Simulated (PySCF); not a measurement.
CH₅FO₂Si₂, SMILES O=CO[Si@@H](F)[SiH3]. Atoms are numbered in the order given.

```xyz
11

O      1.3053     1.0704     1.2120
C      1.7864     0.9685     0.1150
O      1.2056     0.3606    -0.9268
Si    -0.2942    -0.4676    -0.8335
F      0.0749    -2.0236    -0.5347
Si    -1.6707     0.3535     0.8760
H      2.7773     1.3795    -0.1696
H     -0.8037    -0.3840    -2.2221
H     -3.0701    -0.0829     0.5805
H     -1.6259     1.8416     0.8687
H     -1.2495    -0.2046     2.1862
```

Geometry: B3LYP-D3(BJ)/def2-SVP. The structure was generated by enumeration; whether it is a known compound was not checked. One conformer was computed; it need not be the lowest.

Calculation: B3LYP/def2-TZVP run with PySCF.

ESP charges are fitted to the potential on shells at 1.4 to 2.0 van der Waals radii. Atomic charges (e):

```json
[
 {"atom": "O1", "Mulliken": "-0.30", "meta-Löwdin": "-0.43", "IAO": "?", "ESP fit": "-0.47", "Löwdin": "0.11"},
 {"atom": "C2", "Mulliken": "0.26", "meta-Löwdin": "0.44", "IAO": "?", "ESP fit": "0.57", "Löwdin": "-0.45"},
 {"atom": "O3", "Mulliken": "-0.32", "meta-Löwdin": "-0.55", "IAO": "-0.58", "ESP fit": "-0.44", "Löwdin": "0.13"},
 {"atom": "Si4", "Mulliken": "0.64", "meta-Löwdin": "1.04", "IAO": "1.14", "ESP fit": "0.69", "Löwdin": "0.09"},
 {"atom": "F5", "Mulliken": "-0.32", "meta-Löwdin": "-0.50", "IAO": "-0.54", "ESP fit": "-0.28", "Löwdin": "-0.01"},
 {"atom": "Si6", "Mulliken": "0.11", "meta-Löwdin": "0.23", "IAO": "0.31", "ESP fit": "0.02", "Löwdin": "0.14"},
 {"atom": "H7", "Mulliken": "0.11", "meta-Löwdin": "0.11", "IAO": "?", "ESP fit": "0.05", "Löwdin": "0.12"},
 {"atom": "H8", "Mulliken": "-0.06", "meta-Löwdin": "-0.11", "IAO": "-0.15", "ESP fit": "-0.10", "Löwdin": "-0.04"},
 {"atom": "H9", "Mulliken": "-0.05", "meta-Löwdin": "-0.09", "IAO": "?", "ESP fit": "-0.05", "Löwdin": "-0.04"},
 {"atom": "H10", "Mulliken": "-0.03", "meta-Löwdin": "-0.07", "IAO": "?", "ESP fit": "0.00", "Löwdin": "-0.03"},
 {"atom": "H11", "Mulliken": "-0.02", "meta-Löwdin": "-0.06", "IAO": "?", "ESP fit": "0.02", "Löwdin": "-0.03"}
]
```

Q: Complete the blanks. (An estimate is asked for; the answer gives what the named calculation found.)

A: 
- O1, IAO: -0.44
- C2, IAO: 0.43
- H7, IAO: 0.13
- H9, IAO: -0.12
- H10, IAO: -0.10
- H11, IAO: -0.09

Computed Mayer and Wiberg (Löwdin basis) orders of the bonds:
| bond | Mayer | Wiberg |
|---|---|---|
| O1–C2 | 1.99 | 2.75 |
| C2–O3 | 1.16 | 1.78 |
| O3–Si4 | 0.96 | 1.32 |
| Si4–F5 | 1.08 | 1.69 |
| Si4–Si6 | 0.93 | 1.10 |
| C2–H7 | 0.94 | 0.88 |
| Si4–H8 | 0.92 | 0.92 |
| Si6–H9 | 0.93 | 0.95 |
| Si6–H10 | 0.94 | 0.96 |
| Si6–H11 | 0.94 | 0.96 |
